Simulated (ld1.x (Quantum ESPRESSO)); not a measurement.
**PBE PAW dataset for cerium (Ce), fully relativistic all-electron reference.**

ld1.x (Quantum ESPRESSO) 7.5 was run on this input:

```
&input
   title='Ce', zed=58., rel=2, dft='PBE', iswitch=3,
   config='[Xe] 4f1 5d1 6s2 6p0', rel_dist='average',
   nld=7, rlderiv=4.45, eminld=-2.0, emaxld=5.0, deld=0.02
 /
 &inputp
   pseudotype=3, lpaw=.true., tm=.true., lloc=-1, rcloc=2.95,
   nlcc=.true., new_core_ps=.true.,
   which_augfun='BESSEL', rmatch_augfun=0.70,
   file_pseudopw='Ce.UPF', file_wfcaegen='ae.wfc', file_wfcncgen='nc.wfc', file_beta='beta', file_chi='chi', file_wfcusgen='us.wfc'
 /
8
6S  1  0   2.00   0.00  2.20  3.05  0.0
6S  1  0   0.00   1.00  2.20  3.05  0.0
6P  2  1   0.00   0.00  3.75  4.10  0.0
6P  2  1   0.00   5.25  3.75  4.10  0.0
5D  3  2   1.00   0.00  2.95  3.15  0.0
5D  3  2   0.00   0.80  2.95  3.15  0.0
4F  4  3   1.00   0.00  0.85  1.10  0.0
4F  4  3   0.00   1.60  0.85  1.10  0.0
 &test
   configts(1)='4f1 5d1 6s2 6p0'
 /
```

Command:

```bash
ld1.x < Ce.in > Ce.out
```

Resulting log (shortened: banner, matrices, multipoles, cross overlaps and the repeated all-electron block are left out):

```
[... start of the log left out ...]

     Wfc 5D LC norm =  0.99993865 SC norm =  0.00006133 missing  0.00000002
     Speed at rcutus      0.412 a.u.,  v/c =  0.003007,  (v/c)^2 =  0.00000904

     Wfc 5D LC norm =  0.99994144 SC norm =  0.00005773 missing  0.00000084
     Speed at rcutus      0.420 a.u.,  v/c =  0.003062,  (v/c)^2 =  0.00000937

     Wfc 4F LC norm =  0.99965804 SC norm =  0.00034196 missing  0.00000000
     Speed at rcutus      2.577 a.u.,  v/c =  0.018806,  (v/c)^2 =  0.00035367

     Wfc 4F LC norm =  0.99966323 SC norm =  0.00033675 missing  0.00000002
     Speed at rcutus      2.581 a.u.,  v/c =  0.018835,  (v/c)^2 =  0.00035477
      Wfc-us  6S rcutus= 3.048  Estimated cut-off energy=    12.82 Ry
      Wfc-us  6S rcutus= 3.048  Estimated cut-off energy=     5.94 Ry
      Wfc-us  6P rcutus= 4.115  Estimated cut-off energy=     4.27 Ry
      Wfc-us  6P rcutus= 4.115  Estimated cut-off energy=     4.21 Ry
      Wfc-us  6P rcutus= 4.115  Estimated cut-off energy=     7.31 Ry
      Wfc-us  6P rcutus= 4.115  Estimated cut-off energy=     7.10 Ry
      Wfc-us  5D rcutus= 3.125  Estimated cut-off energy=    11.77 Ry
      Wfc-us  5D rcutus= 3.125  Estimated cut-off energy=    11.74 Ry
      Wfc-us  5D rcutus= 3.125  Estimated cut-off energy=    19.99 Ry
      Wfc-us  5D rcutus= 3.125  Estimated cut-off energy=    19.70 Ry
      Wfc-us  4F rcutus= 1.094  Estimated cut-off energy=   130.14 Ry
      Wfc-us  4F rcutus= 1.094  Estimated cut-off energy=   130.08 Ry
      Wfc-us  4F rcutus= 1.094  Estimated cut-off energy=   142.50 Ry
      Wfc-us  4F rcutus= 1.094  Estimated cut-off energy=   141.99 Ry

     Required augmentation: BESSEL   radius:    0.700000
     Suggested rho cutoff for augmentation: 310.05 Ry

 %%%%%%%%%%%%%%%%%%%%%%%%%%%%%%%%%%%%%%%%%%%%%%%%%%%%%%%%%%%%%%%%%%%%%%%%%%%%%%
     Error in routine new_paw_hamiltonian (1):
     negative rho
 %%%%%%%%%%%%%%%%%%%%%%%%%%%%%%%%%%%%%%%%%%%%%%%%%%%%%%%%%%%%%%%%%%%%%%%%%%%%%%

     stopping ...
```

The run stopped because the spherical valence density built from the smooth waves and the augmentation charge turned negative at some radius.

The run took about 0.28 s on one core of a shared server CPU.
